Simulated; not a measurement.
Starting geometry of a relaxation: RuF6, multiplicity 3.

```xyz
7

Ru     0.0178     0.0170     0.0011
F      1.1152    -0.4422    -1.4123
F     -1.1265     0.4233     1.4167
F     -1.1295     0.8022    -1.1910
F     -0.9033    -1.5931    -0.2200
F      0.8744     1.5934     0.2139
F      1.1519    -0.8006     1.1917
```
Charge 0, spin multiplicity 3.

Question: What does the optimisation end at, by PBE0/def2-TZVP with def2 ECPs, unrestricted as run?

Answer: After 7 energy evaluations the energy has fallen by 3.54 kcal/mol and the intended bonds are there, in a shape that is octahedral. The end point (D2h): first-order saddle, 53i cm⁻¹. The lowest imaginary mode moves F5 and F6 most, and the other four fluorines less and about equally.
A push along the imaginary mode changes the energy by only 0.00 kcal/mol: the bonds are those of the previous point, in a shape that is octahedral (now against before: another conformation or arrangement). The end point (D3d): minimum.

Final geometry:
```xyz
7

Ru    -0.0001     0.0000     0.0000
F      1.0990    -0.4129    -1.3739
F     -1.0991     0.4128     1.3740
F     -1.1212     0.7995    -1.1705
F     -0.8750    -1.5696    -0.1943
F      0.8748     1.5696     0.1943
F      1.1211    -0.7995     1.1705
```

No other multiplicity that converged ends lower. At the end point <S²> = 2.01. Spin–orbit coupling is left out, which matters for heavy atoms. Bonds are judged by distance (1.2 times the sum of covalent radii, 1.32 for bridging hydrogen, 1.5 where pieces are held stiffly; atoms across a flat four-ring of two O, N, S or halogen bridges, and doubly bridged s-block atoms, are not joined).
